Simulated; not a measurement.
A relaxation, step by step

C$_{3}$H$_{11}$ClSi, singlet, PBE0-D4/def2-TZVP. Settings:

```yaml
hamiltonian: {xc: pbe0, dispersion: d4}
relax: {f_tol: 0.005, max_steps: 200}
```

Start, a step off a saddle point along its unstable mode:

Si1  (-0.274, 0.256, -0.688)
C2  (-0.685, 0.308, 1.726)
C3  (-0.323, -1.640, -0.368)
C4  (1.480, 0.619, -1.106)
H5  (-1.502, 0.454, -1.476)
H6  (-0.606, 0.984, 0.956)
Cl7  (-0.487, 2.727, -0.335)
H8  (-0.815, 1.017, 2.545)
H9  (-1.564, -0.333, 1.592)
H10  (0.237, -0.264, 1.831)
H11  (0.479, -2.052, 0.247)
H12  (-1.275, -2.050, -0.019)
H13  (-0.173, -2.048, -1.382)
H14  (1.991, -0.333, -1.456)
H15  (1.493, 1.322, -1.853)
H16  (2.023, 1.035, -0.214)
(Å)

| step | energy less the last (meV) | largest force component (eV/Å) |
| --- | --- | --- |
| 1 | 2861.5 | 2.619 |
| 3 | 1712.2 | 0.856 |
| 5 | 912.0 | 0.513 |
| 7 | 430.9 | 0.577 |
| 9 | 103.6 | 0.163 |
| 11 | 25.9 | 0.337 |
| 13 | 14.6 | 0.037 |
| 15 | 13.1 | 0.108 |
| 17 | 12.0 | 0.007 |
| 19 (rejected trial) | 12.6 | 0.154 |
| 21 | 11.0 | 0.114 |
| 23 | 9.9 | 0.006 |
| 25 | 8.0 | 0.129 |
| 27 | 4.8 | 0.045 |
| 29 (rejected trial) | 4.6 | 0.189 |
| 31 | 0.5 | 0.034 |
| 33 | 0.1 | 0.002 |
| 35 | 0.1 | 0.013 |
| 37 | 0.0 | 0.006 |
| 39 | 0.0 | 0.002 |

Step 35, positions (Å) and forces (eV/Å):

| atom | x | y | z | Fx | Fy | Fz |
| --- | --- | --- | --- | --- | --- | --- |
| Si1 | -0.191 | 0.199 | -1.664 | -0.005 | -0.002 | 0.001 |
| C2 | -0.326 | 0.336 | 2.640 | 0.002 | -0.008 | 0.010 |
| C3 | -0.811 | -1.390 | -0.927 | 0.002 | -0.002 | -0.001 |
| C4 | 1.525 | 0.635 | -1.098 | 0.005 | -0.001 | -0.002 |
| H5 | -0.252 | 0.145 | -3.147 | -0.001 | 0.000 | -0.005 |
| H6 | -0.678 | 0.982 | 1.836 | -0.001 | -0.002 | -0.002 |
| Cl7 | -1.471 | 1.726 | -1.095 | -0.001 | 0.003 | 0.001 |
| H8 | -0.197 | 0.925 | 3.548 | 0.001 | -0.010 | -0.010 |
| H9 | -1.058 | -0.451 | 2.821 | 0.009 | 0.013 | -0.003 |
| H10 | 0.629 | -0.113 | 2.363 | -0.012 | 0.007 | 0.004 |
| H11 | -0.803 | -1.341 | 0.164 | -0.001 | 0.001 | 0.003 |
| H12 | -1.832 | -1.597 | -1.255 | -0.003 | -0.002 | 0.001 |
| H13 | -0.176 | -2.225 | -1.239 | 0.001 | 0.001 | -0.001 |
| H14 | 2.232 | -0.142 | -1.403 | 0.001 | 0.001 | 0.000 |
| H15 | 1.848 | 1.582 | -1.534 | 0.002 | 0.001 | 0.000 |
| H16 | 1.563 | 0.727 | -0.011 | 0.000 | 0.001 | 0.004 |

Last step (39):

Si1  (-0.191, 0.200, -1.663)
C2  (-0.333, 0.333, 2.638)
C3  (-0.804, -1.391, -0.923)
C4  (1.526, 0.639, -1.102)
H5  (-0.256, 0.145, -3.146)
H6  (-0.675, 0.984, 1.834)
Cl7  (-1.472, 1.725, -1.090)
H8  (-0.166, 0.923, 3.538)
H9  (-1.091, -0.424, 2.839)
H10  (0.599, -0.155, 2.350)
H11  (-0.796, -1.339, 0.168)
H12  (-1.824, -1.603, -1.249)
H13  (-0.165, -2.222, -1.233)
H14  (2.234, -0.136, -1.409)
H15  (1.847, 1.587, -1.538)
H16  (1.567, 0.732, -0.014)
(Å)

The run took 3.5 min on 8 CPU threads of an Intel Xeon (shared host), with 0.78 GiB of host memory at its peak.
